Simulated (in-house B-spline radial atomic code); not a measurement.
Successive ionisation energies of roentgenium; each step leads to the configuration of the next row (after the last: [Xe] 4f14 5d3). NIST's values go from ground level to ground level; the uncertainty of those that are theory runs from under 0.1 % in few-electron ions to several per cent in heavy many-electron ones. Computed with a radial B-spline atomic code at the basis-set limit: non-relativistic Hartree-Fock, average of the configuration, point nuclei.

For ions that NIST doesn't list, the configuration is carried over from the isoelectronic series.

This level leaves out relativity, spin-orbit splitting included, which matters for heavy ions.

| ion | configuration | ionisation energy (eV) | highest orbital | largest mean radius (bohr) |
| --- | --- | --- | --- | --- |
| Rg31+ | [Xe] 4f14 5d10 5f1 6s1 | 734.8 | 6s | 0.91005 |
| Rg32+ | [Xe] 4f14 5d10 5f1 | 916.1 | 5f | 0.58089 |
| Rg33+ | [Xe] 4f14 5d10 | ? | ? | ? |
| Rg34+ | [Xe] 4f14 5d9 | 1195.3 | 5d | 0.55095 |
| Rg35+ | [Xe] 4f14 5d8 | 1236.5 | 5d | 0.54771 |
| Rg36+ | [Xe] 4f14 5d7 | 1277.9 | 5d | 0.54452 |
| Rg37+ | [Xe] 4f14 5d6 | 1319.8 | 5d | 0.54138 |
| Rg38+ | [Xe] 4f14 5d5 | ? | ? | ? |
| Rg39+ | [Xe] 4f14 5d4 | 1404.6 | 5d | 0.53523 |

Q: Fill in the row of Rg33+.

A: ionisation energy (eV): 1154.6; highest orbital: 5d; largest mean radius (bohr): 0.55457.

Q: Fill in the row of Rg38+.

A: ionisation energy (eV): 1362.0; highest orbital: 5d; largest mean radius (bohr): 0.53828.

Cost: 10 timed runs behind this took 0.06 to 0.24 s of wall time each (median 0.12 s), on one thread (processor not recorded).
